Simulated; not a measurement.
Gas-phase electronic energies from the program, PBE0-D4/def2-TZVP geometries. CCSD(T)/CBS adds triple-zeta CCSD(T) − MP2 to the extrapolated MP2 energy (def2 sets, frozen cores). For Se outer-core shells are correlated without core-valence functions, which leaves a few kJ/mol of doubt a bond. Scalar relativity is left out up to krypton. Each species was taken in one conformer, which may not be the lowest.

Consider the ligand exchange at the Si–Se bond: `[SiH3]C[Se][SiH3]` + `N[SiH2]O[SiH3]` → `[SiH3]N[SiH2]O[SiH3]` + `[SiH3]C[SeH]`.

| species | SCS-MP2/def2-QZVPP energy (Eh) |
| --- | --- |
| `[SiH3]C[Se][SiH3]` | -3021.36407 |
| `N[SiH2]O[SiH3]` | -712.26244 |
| `[SiH3]N[SiH2]O[SiH3]` | -1002.54182 |
| `[SiH3]C[SeH]` | -2731.08451 |

Question: Work out ΔE.

Answer: ΔE = (-1002.54182) + (-2731.08451) − (-3021.36407) − (-712.26244) = 0.00018 Eh = +0.1 kcal/mol. CCSD(T)/CBS gives +0.8 kcal/mol.

Largest T1 diagnostic among the species: 0.011.

In def2-TZVPP, CCSD(T) changes the Hartree–Fock value by +0.9 kcal/mol (the triples alone add +0.3 kcal/mol) and MP2 changes it by +1.7 kcal/mol.

Wall times of runs on species here: PBE0-D4/def2-TZVP vibrational analysis (2 runs), 83 s to 2.4 min each. They ran on 2 to 4 threads of Arm Neoverse V1 (where recorded). Some shared hosts; development build.
